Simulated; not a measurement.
The numbers below are computed, except where a source is named.
The neptunium ion Np64+, configuration [Ar] 3d10 4s1.

Code: a radial shooting solver on a logarithmic mesh with Libxc functionals. Model: non-relativistic Kohn-Sham, TPSS, spin-polarised, spherical densities, point nucleus; open shells are filled with parallel spins first (spin-orbit coupling, left out, can overturn this in heavy ions); meta-GGA in the generalised Kohn-Sham scheme; relativity is left out, which matters for an element this heavy.

Energy parts (eV):
part                       energy
total                  -619872.59
kinetic                 619827.55
electron-nucleus      -1327179.06
Hartree                  95310.81
exchange-correlation     -7831.89

Orbitals (lengths in bohr, moments of r in powers of bohr):
[
 {"orbital": "1s up", "occ.": "1", "eigenvalue (eV)": "-106787.1", "<r>": "0.01625", "<1/r>": "92.47"},
 {"orbital": "1s down", "occ.": "1", "eigenvalue (eV)": "-106785.7", "<r>": "0.01625", "<1/r>": "92.46"},
 {"orbital": "2s up", "occ.": "1", "eigenvalue (eV)": "-21771.18", "<r>": "0.06782", "<1/r>": "22.00"},
 {"orbital": "2s down", "occ.": "1", "eigenvalue (eV)": "-21770.22", "<r>": "0.06782", "<1/r>": "21.99"},
 {"orbital": "2p up", "occ.": "3", "eigenvalue (eV)": "-21212.70", "<r>": "0.05718", "<1/r>": "22.03"},
 {"orbital": "2p down", "occ.": "3", "eigenvalue (eV)": "-21211.68", "<r>": "0.05718", "<1/r>": "22.03"},
 {"orbital": "3s up", "occ.": "1", "eigenvalue (eV)": "-8187.543", "<r>": "0.1648", "<1/r>": "8.902"},
 {"orbital": "3s down", "occ.": "1", "eigenvalue (eV)": "-8185.406", "<r>": "0.1648", "<1/r>": "8.904"},
 {"orbital": "3p up", "occ.": "3", "eigenvalue (eV)": "-7926.614", "<r>": "0.1560", "<1/r>": "8.855"},
 {"orbital": "3p down", "occ.": "3", "eigenvalue (eV)": "-7924.610", "<r>": "0.1559", "<1/r>": "8.857"},
 {"orbital": "3d up", "occ.": "5", "eigenvalue (eV)": "-7455.019", "<r>": "0.1347", "<1/r>": "8.775"},
 {"orbital": "3d down", "occ.": "5", "eigenvalue (eV)": "-7453.491", "<r>": "0.1347", "<1/r>": "8.776"},
 {"orbital": "4s up", "occ.": "1", "eigenvalue (eV)": "-4243.792", "<r>": "0.3124", "<1/r>": "4.665"},
 {"orbital": "4s down", "occ.": "0", "eigenvalue (eV)": "-4233.131", "<r>": "0.3122", "<1/r>": "4.668"}
]

The highest occupied level is 4s up at -4243.8 eV. The density falls to 0.001 e/bohr^3 at r = 0.72 bohr. The spin density at the nucleus is 2561 e/bohr^3 (1s 7, 2s 3, 3s -2, 4s 2554). The electron density at the nucleus is 5.801e+05 e/bohr^3. Spin moment in Bohr magnetons: 1. For comparison, the ionisation energy in NIST's Atomic Spectra Database is 4744 eV (theoretical). In exact Kohn-Sham theory the highest level is minus the ionisation energy; the functional's error, spin-orbit coupling or QED terms that a run lacks, the filling of open shells and the uncertainty of a tabulated value can all part the two. Virial ratio -V/T = 2.00007.

Time and hardware: the calculation behind this took 0.11 s of wall time on one thread (processor not recorded).
